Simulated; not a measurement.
Values are calculated unless marked as measured or tabulated.
Dispersion coefficients C6 (hartree bohr^6) between ground-configuration atoms and ions, from the Casimir-Polder integral (3/pi) of alpha_A(iw) alpha_B(iw). Level of theory: scalar-relativistic Kohn-Sham, PBE, spin-polarised, spherical densities, finite nucleus; open shells are filled with parallel spins first (spin-orbit coupling, left out, can overturn this in heavy ions); Fermi nuclear charge, rms radius of each element as measured or else 0.836 A^(1/3) + 0.57 fm (a radial shooting solver on a logarithmic mesh with Libxc functionals). Response by self-consistent Sternheimer equations with the Hartree and adiabatic LDA kernel, the relativistic mass of each level held fixed and spin-orbit coupling left out. For heavy and open-shell atoms this level of theory can miss by tens of per cent.

\begin{tabular}{lrrrrrrr}
C6 & Hs & Hs+ & Hs2+ & Hs3+ & Hs4+ & Hs5+ & Hs6+ \\ \hline
Hs & 590.7 &  &  &  &  &  &  \\
Hs+ & 420.6 & 304.9 &  &  &  &  &  \\
Hs2+ & 293.9 & 216.2 & 155.6 &  &  &  &  \\
Hs3+ & 229.9 & 170.7 & 124.0 & 99.38 &  &  &  \\
Hs4+ & 147.7 & 112.0 & 83.05 & 67.46 & 47.17 &  &  \\
Hs5+ & 114.4 & 87.56 & 65.61 & 53.65 & 38.09 & 31.00 &  \\
Hs6+ & 89.59 & 69.23 & 52.38 & 43.11 & 31.04 & 25.44 & 21.03 \\
\end{tabular}

Static polarisabilities (bohr^3): Hs ([Rn] 5f14 6d6 7s2) 47.14, Hs+ ([Rn] 5f14 6d5 7s2) 28.38, Hs2+ ([Rn] 5f14 6d5 7s1) 17.74, Hs3+ ([Rn] 5f14 6d4 7s1) 12.93, Hs4+ ([Rn] 5f14 6d4) 7.184, Hs5+ ([Rn] 5f14 6d3) 5.186, Hs6+ ([Rn] 5f14 6d2) 3.821. The combination rule 2 Ca Cb / ((alpha_b/alpha_a) Ca + (alpha_a/alpha_b) Cb) gives 169.7 for Hs3+-Hs+, against 170.7 from the integral.

Run times: 7 timed runs behind this needed 4 to 4.8 s of wall time each (median 4.2 s), on one thread (processor not recorded).
